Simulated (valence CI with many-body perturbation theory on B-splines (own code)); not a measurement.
**Cn X in brief**

Computed by valence CI with perturbative core correlation (CI+MBPT): three valence electrons over a frozen Dirac-Fock core [Rn] 5f14, a basis of 9 s, 9 p, 10 d, 8 f, 5 g, 3 h, 1 i functions for each j, with the one-electron correlation potential Σ1, the two-electron term Σ2, the three-electron term Σ3, Breit, model QED; selected CI, second order for the rest, scaled by the run's own slope (own B-spline code, finite nucleus).

No measured levels were compared; by estimate terms of the open shell hold to 2 to 4 % of their energy, and close levels can change places. Core correlation moves these levels by up to 14000 cm⁻¹, and in measured spectra 5 to 20 % of such shifts remained as error; rates that hang on mixing are uncertain with them. The list stops below the first excitations out of the core. The start configuration was taken from a lighter ion of the sequence.

Levels are named by their leading jj configuration (3d3/2^4 stands for four electrons in 3d with j = 3/2), which in mixed levels can hold well under half, so a name can repeat and another be missing.

Rates and lifetimes use the calculated energies. Strong lines usually hold to 10 to 20 %, long lifetimes can be off by a factor of two.

**Question.** What is the ground level?

**Answer.** (6d3/2^3) J=3/2, composition 52 % 6d³ ⁴F + 34 % 6d³ ²D + 9 % 6d³ ²P, g = 0.676.

**Question.** Among levels below 313580 cm⁻¹, which E1 lines absorb most strongly from the ground level?

**Answer.** to (6d3/2^2 7p1/2) J=3/2 at 38.99 nm, f = 0.336; to (6d3/2^2 7p1/2) J=1/2 at 36.91 nm, f = 0.124; to (6d3/2^2 7p1/2) J=5/2 at 40.62 nm, f = 0.0948.

**Question.** What is the ionisation energy?

**Answer.** 136.38 eV.

**Question.** How well does LS coupling describe the low levels?

**Answer.** Among the lowest 20 levels the leading LS term, summed over configurations, holds 59 % on average. For single configurations the figures are 58 % in LS and 93 % in jj coupling. Terms mix most in the J = 3/2 level at 37321 cm⁻¹, where the leading one holds 39 %.

**Question.** Where does the other parity begin?

**Answer.** At (6d3/2^2 7p1/2) J=5/2, 246210 cm⁻¹.

The run behind this took 2.6 min of wall time on one thread of Intel Xeon at 2.3 GHz. The host was shared with other jobs, which can slow a run.
